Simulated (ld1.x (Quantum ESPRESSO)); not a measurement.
## Pseudopotential generation for osmium (Os): PAW, PBE, scalar-relativistic.

ld1.x (Quantum ESPRESSO) 7.5 was run on this input:

```
&input
   title='Os', zed=76., rel=1, dft='PBE', iswitch=3,
   config='[Xe] 4f14 5d6 6s1.75 6p0.25',
   nld=3, rlderiv=3.85, eminld=-2.0, emaxld=5.0, deld=0.02
 /
 &inputp
   pseudotype=3, lpaw=.true., tm=.true., lloc=-1, rcloc=3.50,
   nlcc=.true., new_core_ps=.true., rcore=1.25,
   which_augfun='BESSEL', rmatch_augfun=1.75,
   file_pseudopw='Os.UPF', file_wfcaegen='ae.wfc', file_wfcncgen='nc.wfc', file_beta='beta', file_chi='chi', file_wfcusgen='us.wfc'
 /
6
6S  1  0   1.75   0.00  2.30  2.60  0.0
6S  1  0   0.00   1.40  2.30  2.60  0.0
6P  2  1   0.25   0.00  2.55  3.55  0.0
6P  2  1   0.00   0.45  2.55  3.55  0.0
5D  3  2   6.00   0.00  2.35  2.70  0.0
5D  3  2   0.00   0.05  2.35  2.70  0.0
 &test
   configts(1)='5d6 6s1.75 6p0.25'
 /
```

Command:

```bash
ld1.x < Os.in > Os.out
```

Output (shortened: banner, matrices, multipoles, cross overlaps and the repeated all-electron block are left out):

```
Program LD1 v.7.5
     --------------------------- All-electron run ----------------------------

     Os
     scalar relativistic calculation

     atomic number is 76.00
     dft =PBE   lsd =0 sic =0 latt =0  beta=0.20 tr2=1.0E-14
     Exchange-correlation= PBE
                           (   1   4   3   4   0   0   0)
     mesh =1275 r(mesh) =  98.91557 a.u. xmin = -7.00 dx = 0.01250
     1 Ry =  13.60569312 eV, c = 137.03599908

     n l     nl                  e(Ry)          e(Ha)          e(eV)
     1 0     1S 1( 2.00)     -5430.1817     -2715.0908    -73881.3854
     2 0     2S 1( 2.00)      -945.7336      -472.8668    -12867.3612
     2 1     2P 1( 6.00)      -823.3948      -411.6974    -11202.8572
     3 0     3S 1( 2.00)      -220.1136      -110.0568     -2994.7976
     3 1     3P 1( 6.00)      -184.1988       -92.0994     -2506.1518
     4 0     4S 1( 2.00)       -46.4801       -23.2400      -632.3936
     4 1     4P 1( 6.00)       -34.7029       -17.3515      -472.1574
     3 2     3D 1(10.00)      -144.1123       -72.0562     -1960.7478
     5 0     5S 1( 2.00)        -6.7643        -3.3821       -92.0324
     5 1     5P 1( 6.00)        -3.7722        -1.8861       -51.3234
     4 2     4D 1(10.00)       -20.0900       -10.0450      -273.3382
     4 3     4F 1(14.00)        -3.8555        -1.9277       -52.4563
     5 2     5D 1( 6.00)        -0.4927        -0.2463        -6.7033
     6 0     6S 1( 1.75)        -0.4763        -0.2382        -6.4811
     6 1     6P 1( 0.25)        -0.1117        -0.0558        -1.5194

     final scf error:  9.8E-15 reached in  31 iterations

     Etot =  -34507.625918 Ry,  -17253.812959 Ha, -469500.168642 eV

     Ekin =   38256.850914 Ry,   19128.425457 Ha,  520510.973384 eV
     Encl =  -85529.705725 Ry,  -42764.852863 Ha,-1163690.929000 eV
     Eh   =   13441.509643 Ry,    6720.754822 Ha,  182881.055319 eV
     Exc  =    -676.280750 Ry,    -338.140375 Ha,   -9201.268344 eV

     normalization and overlap integrals

     s(1S/1S) =  1.000000  <r> =   0.0177  <r2> =    0.0004  r(max) =   0.0110
     s(2S/2S) =  1.000000  <r> =   0.0749  <r2> =    0.0066  r(max) =   0.0636
     s(2P/2P) =  1.000000  <r> =   0.0673  <r2> =    0.0055  r(max) =   0.0520
     s(3S/3S) =  1.000000  <r> =   0.1939  <r2> =    0.0430  r(max) =   0.1794
     s(3P/3P) =  1.000000  <r> =   0.1945  <r2> =    0.0439  r(max) =   0.1772
     s(4S/4S) =  1.000000  <r> =   0.4318  <r2> =    0.2104  r(max) =   0.4042
     s(4P/4P) =  1.000000  <r> =   0.4594  <r2> =    0.2400  r(max) =   0.4250
     s(3D/3D) =  1.000000  <r> =   0.1762  <r2> =    0.0364  r(max) =   0.1450
     s(5S/5S) =  1.000000  <r> =   1.0059  <r2> =    1.1361  r(max) =   0.9110
     s(5P/5P) =  1.000000  <r> =   1.1695  <r2> =    1.5495  r(max) =   1.0323
     s(4D/4D) =  1.000000  <r> =   0.4890  <r2> =    0.2767  r(max) =   0.4357
     s(4F/4F) =  1.000000  <r> =   0.5565  <r2> =    0.3822  r(max) =   0.4042
     s(5D/5D) =  1.000000  <r> =   1.8078  <r2> =    3.9508  r(max) =   1.3590
     s(6S/6S) =  1.000000  <r> =   2.9607  <r2> =   10.0406  r(max) =   2.4763
     s(6P/6P) =  1.000000  <r> =   4.6722  <r2> =   25.9926  r(max) =   3.5140

     ------------------------ End of All-electron run ------------------------

     --------------------- Generating PAW atomic setup --------------------

      Generating local potential from pseudized AE potential:
      Matching radius rcloc =   3.5000

      Local pseudo, rcloc= 3.470 Estimated cut-off energy=     2.07 Ry

      Computing core charge for nlcc:

       r > 1.26 : true rho core
      Core charge pseudized with two Bessel functions
      Integrated core pseudo-charge :  17.82
      Wfc-us  6S rcutus= 2.571  Estimated cut-off energy=     6.83 Ry
      Wfc-us  6S rcutus= 2.571  Estimated cut-off energy=    10.63 Ry
      Wfc-us  6P rcutus= 3.558  Estimated cut-off energy=     5.92 Ry
      Wfc-us  6P rcutus= 3.558  Estimated cut-off energy=     7.21 Ry
      Wfc-us  5D rcutus= 2.703  Estimated cut-off energy=    16.22 Ry
      Wfc-us  5D rcutus= 2.703  Estimated cut-off energy=    25.52 Ry

     Required augmentation: BESSEL   radius:    1.750000
     Suggested rho cutoff for augmentation:  31.80 Ry

     Estimated PAW energy = -696.836777 Ryd

     ------------------- End of pseudopotential generation -------------------

     Computing logarithmic derivative in   3.85949
     Computing logarithmic derivative in   3.85949
     Computing the partial wave expansion
     R is outside the sphere for l=    0 j= 0.00
     R is outside the sphere for l=    0 j= 0.00
     R is outside the sphere for l=    1 j= 0.00
     R is outside the sphere for l=    1 j= 0.00
     R is outside the sphere for l=    2 j= 0.00
     R is outside the sphere for l=    2 j= 0.00

     ---------------------- Testing the pseudopotential ----------------------

     Os
     scalar relativistic calculation

     atomic number is 76.00   valence charge is  8.00
     dft = SLA  PW   PBX  PBC   lsd =0 sic =0 latt =0  beta=0.20 tr2=1.0E-14
     mesh =1275 r(mesh) =  98.91557 xmin = -7.00 dx = 0.01250

     n l     nl             e AE (Ry)        e PS (Ry)    De AE-PS (Ry)
     3 2     5D   1( 6.00)       -0.49269       -0.49269       -0.00000
     1 0     6S   1( 1.75)       -0.47635       -0.47635        0.00000
     2 1     6P   1( 0.25)       -0.11168       -0.11168        0.00000

     eps = 6.4E-15  iter =  3

     Etot =  -34507.625918 Ry,  -17253.812959 Ha, -469500.168642 eV
     Etotps =  -696.836774 Ry,    -348.418387 Ha,   -9480.947298 eV

     Ekin =      80.971047 Ry,      40.485523 Ha,    1101.667216 eV
     Encl =    -129.172968 Ry,     -64.586484 Ha,   -1757.487765 eV
     Ehrt =      27.645897 Ry,      13.822948 Ha,     376.141590 eV
     Ecxc =    -676.280749 Ry,    -338.140375 Ha,   -9201.268340 eV
     (Ecc =     -35.777757 Ry,     -17.888879 Ha,    -486.781188 eV)

     ---------------------- End of pseudopotential test ----------------------
```

Generation and configuration tests took about 2.4 s on one core of a shared server CPU.

Transferability test of the new file with ld1.x, input:

```
&input
   title='Os', zed=76., rel=1, dft='PBE', iswitch=2,
   config='[Xe] 4f14 5d6 6s1.75 6p0.25'
 /
 &test
   file_pseudo='Os.UPF', nconf=8,
   configts(1)='5d6 6s1.75 6p0.25',
   configts(2)='5d6 6s2 6p0',
   configts(3)='5d6 6s1 6p0',
   configts(4)='5d6 6s0 6p0',
   configts(5)='5d6 6s1.5 6p0',
   configts(6)='5d4 6s0 6p0',
   configts(7)='5d7 6s0 6p0',
   configts(8)='5d6.5 6s1.5 6p0'
 /
```

```bash
ld1.x < Os.test.in > Os.test.out
```

Pseudopotential blocks of its output, shortened (energy terms left out; the distinct warnings before each block abridged to one line each):

```
     ---------------------- Testing the pseudopotential ----------------------

     n l     nl             e AE (Ry)        e PS (Ry)    De AE-PS (Ry)
     3 2     5D   1( 6.00)       -0.49269       -0.49269       -0.00000
     1 0     6S   1( 1.75)       -0.47635       -0.47635        0.00000
     2 1     6P   1( 0.25)       -0.11168       -0.11168        0.00000

     eps = 6.4E-15  iter =  3

     Etot =  -34507.625918 Ry,  -17253.812959 Ha, -469500.168641 eV
     Etotps =  -696.836774 Ry,    -348.418387 Ha,   -9480.947298 eV

     ---------------------- End of pseudopotential test ----------------------

          ---------------------- Testing the pseudopotential ----------------------

     n l     nl             e AE (Ry)        e PS (Ry)    De AE-PS (Ry)
     3 2     5D   1( 6.00)       -0.45972       -0.45970       -0.00003
     1 0     6S   1( 2.00)       -0.45176       -0.45173       -0.00003
     2 1     6P   1( 0.00)       -0.09329       -0.09329       -0.00000

     eps = 3.2E-16  iter =  9

     Etot =  -34507.716204 Ry,  -17253.858102 Ha, -469501.397053 eV
     Etotps =  -696.927085 Ry,    -348.463543 Ha,   -9482.176053 eV
     dEtot_ae =      -0.090287 Ry
     dEtot_ps =      -0.090312 Ry,   Delta E=       0.000025 Ry

     ---------------------- End of pseudopotential test ----------------------

          ---------------------- Testing the pseudopotential ----------------------

     n l     nl             e AE (Ry)        e PS (Ry)    De AE-PS (Ry)
     3 2     5D   1( 6.00)       -1.03916       -1.03904       -0.00012
     1 0     6S   1( 1.00)       -0.96585       -0.96600        0.00014
     2 1     6P   1( 0.00)       -0.52175       -0.52176        0.00001

     eps = 3.5E-15  iter =  9

     Etot =  -34507.012330 Ry,  -17253.506165 Ha, -469491.820349 eV
     Etotps =  -696.222896 Ry,    -348.111448 Ha,   -9472.595072 eV
     dEtot_ae =       0.613588 Ry
     dEtot_ps =       0.613877 Ry,   Delta E=      -0.000289 Ry

     ---------------------- End of pseudopotential test ----------------------

          ---------------------- Testing the pseudopotential ----------------------

     n l     nl             e AE (Ry)        e PS (Ry)    De AE-PS (Ry)
     3 2     5D   1( 6.00)       -1.68483       -1.68608        0.00125
     1 0     6S   1( 0.00)       -1.52855       -1.52931        0.00077
     2 1     6P   1( 0.00)       -1.01023       -1.01060        0.00038

     eps = 4.9E-16  iter =  7

     Etot =  -34505.769134 Ry,  -17252.884567 Ha, -469474.905810 eV
     Etotps =  -694.978911 Ry,    -347.489455 Ha,   -9455.669788 eV
     dEtot_ae =       1.856784 Ry
     dEtot_ps =       1.857863 Ry,   Delta E=      -0.001079 Ry

     ---------------------- End of pseudopotential test ----------------------

          ---------------------- Testing the pseudopotential ----------------------

     n l     nl             e AE (Ry)        e PS (Ry)    De AE-PS (Ry)
     3 2     5D   1( 6.00)       -0.74007       -0.73990       -0.00017
     1 0     6S   1( 1.50)       -0.70182       -0.70187        0.00005
     2 1     6P   1( 0.00)       -0.29791       -0.29792        0.00001

     eps = 3.5E-15  iter =  9

     Etot =  -34507.428566 Ry,  -17253.714283 Ha, -469497.483529 eV
     Etotps =  -696.639327 Ry,    -348.319663 Ha,   -9478.260895 eV
     dEtot_ae =       0.197352 Ry
     dEtot_ps =       0.197447 Ry,   Delta E=      -0.000095 Ry

     ---------------------- End of pseudopotential test ----------------------

          Warning: n=3, l=2 expected 0 nodes, found 1
     ---------------------- Testing the pseudopotential ----------------------

     n l     nl             e AE (Ry)        e PS (Ry)    De AE-PS (Ry)
     3 2     5D   1( 4.00)       -3.53974       -3.58916        0.04942  !
     1 0     6S   1( 0.00)       -3.00644       -3.02752        0.02109  !
     2 1     6P   1( 0.00)       -2.29967       -2.33257        0.03291  !

     eps = 6.2E-16  iter = 15

     Etot =  -34500.600339 Ry,  -17250.300170 Ha, -469404.580772 eV
     Etotps =  -689.767354 Ry,    -344.883677 Ha,   -9384.762942 eV
     dEtot_ae =       7.025579 Ry
     dEtot_ps =       7.069420 Ry,   Delta E=      -0.043841 Ry

     ---------------------- End of pseudopotential test ----------------------

          ---------------------- Testing the pseudopotential ----------------------

     n l     nl             e AE (Ry)        e PS (Ry)    De AE-PS (Ry)
     3 2     5D   1( 7.00)       -0.89997       -0.89586       -0.00410
     1 0     6S   1( 0.00)       -0.89341       -0.89411        0.00070
     2 1     6P   1( 0.00)       -0.47819       -0.47917        0.00098

     eps = 6.1E-15  iter =  9

     Etot =  -34507.051868 Ry,  -17253.525934 Ha, -469492.358302 eV
     Etotps =  -696.259457 Ry,    -348.129729 Ha,   -9473.092512 eV
     dEtot_ae =       0.574049 Ry
     dEtot_ps =       0.577316 Ry,   Delta E=      -0.003267 Ry

     ---------------------- End of pseudopotential test ----------------------

          ---------------------- Testing the pseudopotential ----------------------

     n l     nl             e AE (Ry)        e PS (Ry)    De AE-PS (Ry)
     3 2     5D   1( 6.50)       -0.40058       -0.39911       -0.00147
     1 0     6S   1( 1.50)       -0.42465       -0.42504        0.00039
     2 1     6P   1( 0.00)       -0.08252       -0.08287        0.00035

     eps = 5.6E-15  iter = 10

     Etot =  -34507.712221 Ry,  -17253.856110 Ha, -469501.342849 eV
     Etotps =  -696.922472 Ry,    -348.461236 Ha,   -9482.113281 eV
     dEtot_ae =      -0.086303 Ry
     dEtot_ps =      -0.085698 Ry,   Delta E=      -0.000605 Ry

     ---------------------- End of pseudopotential test ----------------------
```
